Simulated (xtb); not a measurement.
xtb input (GFN-FF):

```bash
xtb mol.xyz --gfnff --opt tight --chrg 0 --uhf 0
```
mol.xyz:
```
3

Y      0.13609656    -0.11790235     0.26725341
O      1.26596856    -0.15246216    -1.16535862
F     -1.71505712     0.64643208    -0.12222377
```

Output:

```
           -------------------------------------------------
          |                Calculation Setup                |
           -------------------------------------------------

          ==================== Thresholds ====================
          CN  :   150.00000
          rep :   500.00000
          disp:  2500.00000
          HB1 :   250.00000
          HB2 :   450.00000

          Pauling EN used:
          Z : 8  EN :  3.44
          Z : 9  EN :  3.98
          Z :39  EN :  1.22
          electric field strengths (au): 0.000

           -------------------------------------------------
          |           Force Field Initialization            |
           -------------------------------------------------

          distances ...
          ----------------------------------------
          generating topology and atomic info file ...
          pair mat ...
          computing topology distances matrix with Floyd-Warshall algo ...
          making topology EEQ charges ...
          #fragments for EEQ constrain: 1
          ----------------------------------------
          generating topology and atomic info file ...
          pair mat ...
          computing topology distances matrix with Floyd-Warshall algo ...
          making topology EEQ charges ...
          #fragments for EEQ constrain: 1
          rings ...
          # BATM   0
          # H in HB   0
          doing iterative Hueckel for 2 subsystem(s) ...

  atom   neighbors  erfCN metchar sp-hybrid imet pi  qest     coordinates
    1  Y       2    1.92   0.01         1    2    0   0.527    0.257185   -0.222803    0.505036
    2  O       1    0.98   0.00         2    0    0  -0.320    2.392334   -0.288112   -2.202209
    3  F       1    0.98   0.00         0    0    0  -0.207   -3.240988    1.221580   -0.230969

          #atoms :   3
          #bonds :   2
          #angl  :   1
          #tors  :   0
          #nmol  :   1
          #optfrag :   1
           -------------------------------------------------
          |                   G F N - F F                   |
          |          A general generic force-field          |
          |                  Version 1.0.3                  |
           -------------------------------------------------
          Number of HB bonds (bound hydrogen)     0
          Number of HB bonds (unbound hydrogen)   0
          Number of XB bonds                      0

 E+G (total)                   0 d,  0 h,  0 min,  0.000 sec
[...]
   gradient norm :     0.0000657 Eh/α   predicted    -0.4711803E-06 ( -21.31%)
   displ. norm   :     0.0060356 α      lambda       -0.1066983E-06
   maximum displ.:     0.0042672 α      in ANC's #1, #2, #3, ...

   *** GEOMETRY OPTIMIZATION CONVERGED AFTER 12 ITERATIONS ***

------------------------------------------------------------------------
 total energy gain   :        -0.0095791 Eh       -6.0110 kcal/mol
 total RMSD          :         1.0468194 a0        0.5540 Å
 total power (kW/mol):        -2.0958361 (step)********** (real)
------------------------------------------------------------------------

 ANCopt (total)                0 d,  0 h,  0 min,  0.001 sec
 optimizer setup                ...        0 min,  0.000 sec (  6.743%)
 model hessian                  ...        0 min,  0.000 sec ( 10.950%)
 ANC generation                 ...        0 min,  0.000 sec (  8.998%)
 coordinate transformation      ...        0 min,  0.000 sec (  2.596%)
 single point calculation       ...        0 min,  0.000 sec ( 16.702%)
 optimization log               ...        0 min,  0.000 sec ( 13.501%)
 hessian update                 ...        0 min,  0.000 sec (  1.467%)
 rational function              ...        0 min,  0.000 sec ( 15.510%)

================
 final structure:
================
3
 xtb: 6.7.1
Y           -0.07242864148778        0.11716442553050       -0.35265766045040
O            1.66496309225025       -0.35290361946258       -0.94337140955565
F           -1.90552645076246        0.61180676393209        0.27570009000604

 Bond Distances (Angstroems)
 ---------------------------
Y1-O2=1.8943         Y1-F3=1.9999         O2-Y1=1.8943         F3-Y1=1.9999
 Y  O  Rav=1.8943 sigma=0.0000  Rmin=1.8943  Rmax=1.8943     1
 Y  F  Rav=1.9999 sigma=0.0000  Rmin=1.9999  Rmax=1.9999     1

 selected bond angles (degree)
 --------------------
F3-Y1-O2=179.85

 selected dihedral angles (degree)
 ---------------------------------

           -------------------------------------------------
          |                Final Singlepoint                |
           -------------------------------------------------
         :::::::::::::::::::::::::::::::::::::::::::::::::::::
         ::                     SUMMARY                     ::
         :::::::::::::::::::::::::::::::::::::::::::::::::::::
         :: total energy              -0.576619333070 Eh    ::
         :: gradient norm              0.000065917175 Eh/a0 ::
         ::.................................................::
         :: bond energy               -0.360655451770 Eh    ::
         :: angle energy               0.000000023070 Eh    ::
         :: torsion energy             0.000000000000 Eh    ::
         :: repulsion energy           0.003820332017 Eh    ::
         :: electrostat energy        -0.219086169918 Eh    ::
         :: dispersion energy         -0.000698066468 Eh    ::
         :: HB energy                  0.000000000000 Eh    ::
         :: XB energy                  0.000000000000 Eh    ::
         :: bonded atm energy          0.000000000000 Eh    ::
         :: external energy            0.000000000000 Eh    ::
         :: add. restraining           0.000000000000 Eh    ::
         :: total charge               0.000000000000 e     ::
         :::::::::::::::::::::::::::::::::::::::::::::::::::::

           -------------------------------------------------
          |                Property Printout                |
           -------------------------------------------------

molecular dipole:
                 x           y           z       tot (Debye)
 q only:       -0.309       0.084       0.102       0.855
           -------------------------------------------------
          |                Geometry Summary                 |
           -------------------------------------------------

      molecular mass/u    :      123.9036484
   center of mass at/Å    :       -0.1291558       0.1323101      -0.3325879
  moments of inertia/u·Å² :        0.1542312E-03   0.1329246E+03   0.1329247E+03
rotational constants/cm⁻¹ :        0.1093011E+06   0.1268210E+00   0.1268209E+00

 * 2 selected distances

     #   Z          #   Z                                           value/Å
     1  39 Y        2   8 O                                       1.8943171 (min)
     1  39 Y        3   9 F                                       1.9999382 (max)

 * 2 distinct bonds (by element types)

   Z      Z             #   av. dist./Å        max./Å        min./Å
   8 O   39 Y           1     1.8943171     1.8943171     1.8943171
   9 F   39 Y           1     1.9999382     1.9999382     1.9999382

optimized geometry written to: xtbopt.xyz

           -------------------------------------------------
          | TOTAL ENERGY               -0.576619333070 Eh   |
          | GRADIENT NORM               0.000065917175 Eh/α |
           -------------------------------------------------
########################################################################
[WARNING] Runtime exception occurred
-1- gfnff_setup: Could not read topology file.
########################################################################

------------------------------------------------------------------------
------------------------------------------------------------------------
 total:
 SCF:
Note: The following floating-point exceptions are signalling: IEEE_UNDERFLOW_FLAG IEEE_DENORMAL
normal termination of xtb
 ANC optimizer:
```
